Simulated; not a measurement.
A basis-limit estimate, worked out

The pair of F⁻ (SMILES [F-], atom 1) and C$_{2}$H$_{3}$N (SMILES CC#N, atoms 2–7), both closed shells, in one local arrangement (a lower one may exist), relaxed at PBE0-D4/def2-TZVPD:

```csv
atom,x (Å),y (Å),z (Å)
F1,-0.9708,1.2520,-1.7929
C2,-0.0989,0.1677,0.3593
C3,0.7146,-1.0018,0.2362
N4,1.3709,-1.9475,0.1076
H5,-0.9915,-0.0660,0.9470
H6,0.4634,0.9540,0.8715
H7,-0.4876,0.6416,-0.7285
```

Both fragments are computed in the basis of the whole pair.

Computed with an electronic-structure code (basis: def2-TZVPPD and def2-QZVPPD); correlated methods freeze the cores.

Energies in eV:

| quantity | pair | first fragment | second fragment |
| --- | --- | --- | --- |
| Hartree–Fock, triple zeta (X = 3) | -6298.39141 | -2706.33250 | -3590.87377 |
| Hartree–Fock, quadruple zeta (X = 4) | -6298.63234 | -2706.42204 | -3591.01769 |
| MP2 correlation, X = 3 | -22.08448 | -7.86844 | -14.10964 |
| MP2 correlation, X = 4 | -23.62757 | -8.51766 | -14.96830 |
| CCSD(T) correlation, X = 3 | -23.26572 | -7.97500 | -15.19434 |

Task: Work out the interaction energy at the basis limit: extrapolate Hartree–Fock as E(X) = E∞ + A exp(−7.88 √X) and the MP2 correlation as E(X) = E∞ + B X^−2.97 (the exponents that Neese and Valeev fitted for def2-TZVPP and QZVPP, reused here for the diffuse sets), then add CCSD(T) − MP2 in triple zeta.

Result: Each step is linear, so take the differences first (pair − first fragment − second fragment): Hartree–Fock -1.18514 (X = 3) and -1.19261 (X = 4); MP2 correlation -0.10640 and -0.14161; CCSD(T) correlation -0.09638.
Two points give E∞ = E(4) + w [E(4) − E(3)], with w = 1/(exp(7.88 (2 − √3)) − 1) = 0.1377 for Hartree–Fock and w = 1/((4/3)^2.97 − 1) = 0.7407 for the correlation.
Hartree–Fock: -1.19261 + 0.1377 × (-0.00747) = -1.1936 eV.
MP2 correlation: -0.14161 + 0.7407 × (-0.03521) = -0.1677 eV.
CCSD(T) − MP2: -0.09638 − (-0.10640) = 0.0100 eV.
Sum: -1.1936 + (-0.1677) + 0.0100 = -1.3513 eV, or -31.16 kcal/mol. Plain CCSD(T) in triple zeta gives -1.2815 eV, so the larger basis shifts the result by -0.0698 eV.

T1 diagnostic: at most 0.023.

For scale, one of the runs: CCSD(T)/def2-TZVPPD, 202 basis functions, launched by `dft run in.yaml --threads 4 --pin off --events-out ev --progress --plain --max-ram 9574MiB`. Time: 16 s of wall clock on 4 CPU threads of an Arm Neoverse V1; the host was shared. Peak host memory: 1.9 GiB.
